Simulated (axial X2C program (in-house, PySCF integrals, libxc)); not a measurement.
**Working with the constants of LvS²⁺**

A bond curve at the PBE level, 2c, was computed with an in-house relativistic program for diatomic molecules (basis Lv dyall-v2z [12s14p10d6f], S dyall-v2z [6s7p1d] (cores contracted in-house)) for the state Ω = 1 (⟨Sz⟩ = 1.03, ⟨Lz⟩ = -0.03 at PBE). Its fit gives Re = 3.1852 Å, ωe = 142.5 cm⁻¹, ωexe = 1.09 cm⁻¹ and αe = 4.240e-04 cm⁻¹; the masses are 293.0000 and 31.9721 u. Two-component means X2C with spin–orbit coupling and atomic mean-field Coulomb and Gaunt terms.

Q: Find the reduced mass, Be and the force constant.

A: From the PBE values: μ = 28.8266 u. Be = 16.8576/(μ Re²) = 0.05764 cm⁻¹. k = 5.8918×10⁻⁷ μ ωe² = 0.345 mdyn/Å.

Q: A Morse curve ties αe to the other constants (Pekeris). How well does that hold?

A: αe(Morse) = 6Be²/ωe × (√(ωexe/Be) − 1) = 4.684e-04 cm⁻¹; the PBE curve gives 4.240e-04 cm⁻¹, a ratio of 1.10.

Q: Estimate the centrifugal constant by the Kratzer relation.

A: D = 4Be³/ωe² = 3.77e-08 cm⁻¹.

Occupations by symmetry block were frozen at the best pattern of an incomplete PBE0 search. Density functionals use the spin component along the axis (collinear). With several unpaired electrons one determinant need not be a pure state. Open-shell Ω = 0 determinants with evenly filled partner blocks cannot be reached by this program, so the Ω shown need not be the lowest component. The lowest spin-free determinant has another configuration (M_S = 2, Λ = 0), so the order of states is uncertain and this need not be the ground state.

Cost: the run behind this (2 atoms in its input) took 4.1 s of wall time on one thread of Arm Neoverse N1. The host was shared with other jobs.
